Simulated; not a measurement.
Reactions of C3H6Sn, SMILES `C#[C][SnH2][CH3]`.

Computed with an electronic-structure code on PBE0-D4/def2-TZVP structures; ΔE is electronic, products minus reactants. CCSD(T)/CBS is the MP2 limit (def2-TZVPP, def2-QZVPP) plus CCSD(T) − MP2 in def2-TZVPP, frozen cores. This one scheme is used for every species. DFT in def2-TZVPP. Elements past krypton have def2 core potentials. For Ge, In, Sn outer-core shells are correlated without core-valence functions, which leaves a few kJ/mol of doubt a bond. Scalar relativity is left out up to krypton. One conformer a species, not always the lowest.

| reaction | PBE-D4 (kJ/mol) | ωB97M-V (kJ/mol) | r2SCAN-D4 (kJ/mol) | CCSD(T)/CBS(def2) (kJ/mol) |
| --- | --- | --- | --- | --- |
| `C#[C][SnH2][CH3]` + H–F → `[CH3][SnH2][F]` + `C#C` | -46 | -46 | -51 | -38 |
| `C#[C][SnH2][CH3]` + `CCO` → `CC[O][SnH2][CH3]` + `C#C` | -2 | -1 | -4 | -4 |
| `C#[C][SnH2][CH3]` + HCl → `C#[C][SnH2][Cl]` + CH₄ | -108 | -110 | -115 | -107 |
| `C#[C][SnH2][CH3]` + `O=C=[N][InH][Cl]` → `[CH3][SnH2][N]=C=O` + `C#[C][InH][Cl]` | 5 | 3 | 4 | 6 |
| `C#[C][SnH2][CH3]` + `C=C(O)BF` → `C#[C][SnH]([CH3])[F]` + `BC(=C)O` | 78 | 82 | 79 | 74 |
| `C#[C][SnH2][CH3]` + `B[CH2][GeH2][SiH3]` → `B[CH2][SnH2][CH3]` + `C#[C][GeH2][SiH3]` | -9 | -6 | -8 | -9 |
| `C#[C][SnH2][CH3]` + `C[O][AlH2]` → `[CH3][SnH2][AlH2]` + `C#COC` | 166 | 199 | 188 | 207 |
| `C#[C][SnH2][CH3]` + `C#C` → `C#[C][SnH2][C]#C` + CH₄ | -32 | -34 | -35 | -34 |

Largest T1 diagnostic: 0.016, for `O=C=[N][InH][Cl]`.

Wall times of runs on species here (2 to 15 atoms): PBE-D4/def2-TZVPP single point (22 runs), 0.2 to 16 s each on 2 to 4 threads, plus one NVIDIA H100 GPU for one of the runs; PBE0-D4/def2-TZVP vibrational analysis (16 runs), 1.2 s to 6.5 min each on 2 to 4 threads, plus one NVIDIA H100 GPU for one of the runs. They ran on various AMD EPYC, Arm Neoverse and Intel Xeon processors (where recorded). Some hosts and some GPUs were shared, and the program was a development build.
